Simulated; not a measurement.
Hf3+, configuration [Xe] 4f14 6p1 (not the ground configuration).

All-electron calculation, scalar-relativistic Kohn-Sham, PBE, spin-polarised, spherical densities, finite nucleus; open shells are filled with parallel spins first (spin-orbit coupling, left out, can overturn this in heavy ions); Fermi nuclear charge, rms radius 5.347 fm. Program: a radial shooting solver on a logarithmic mesh with Libxc functionals.

Energy parts (hartree):
| part | energy |
|---|---|
| total | -15074.2424 |
| kinetic | 16511.3082 |
| electron-nucleus | -37102.8204 |
| Hartree | 5823.9086 |
| exchange-correlation | -306.6388 |

Orbitals (lengths in bohr, moments of r in powers of bohr; r(max) is where P^2 peaks):
orbital  occ.  eigenvalue (hartree)   r(max)
1s up       1             -2399.638  0.01190
1s down     1             -2399.638  0.01190
2s up       1             -411.3875  0.06807
2s down     1             -411.3872  0.06807
2p up       3             -361.4452  0.05567
2p down     3             -361.4448  0.05567
3s up       1             -94.64187   0.1921
3s down     1             -94.64165   0.1921
3p up       3             -79.71503   0.1898
3p down     3             -79.71476   0.1898
3d up       5             -62.02837   0.1546
3d down     5             -62.02808   0.1546
4s up       1             -20.00478   0.4374
4s down     1             -20.00432   0.4374
4p up       3             -15.10722   0.4582
4p down     3             -15.10672   0.4582
4d up       5              -8.77239   0.4710
4d down     5              -8.77173   0.4710
5s up       1              -3.63298    1.014
5s down     1              -3.62910    1.014
5p up       3              -2.45670    1.152
5p down     3              -2.45132    1.151
4f up       7              -1.79417   0.4547
4f down     7              -1.79271   0.4547
6p up       1              -0.79545    3.030

The highest occupied level is 6p up at -21.645 eV. The electron density at the nucleus is 1.282e+06 e/bohr^3 (large components only). The spin density at the nucleus is -0.6381 e/bohr^3 (1s -0.1506, 2s 0.0403, 3s 0.0774, 4s 0.0395, 5s -0.6447).

Run time: the run behind this took 0.4 s on one thread (processor not recorded).
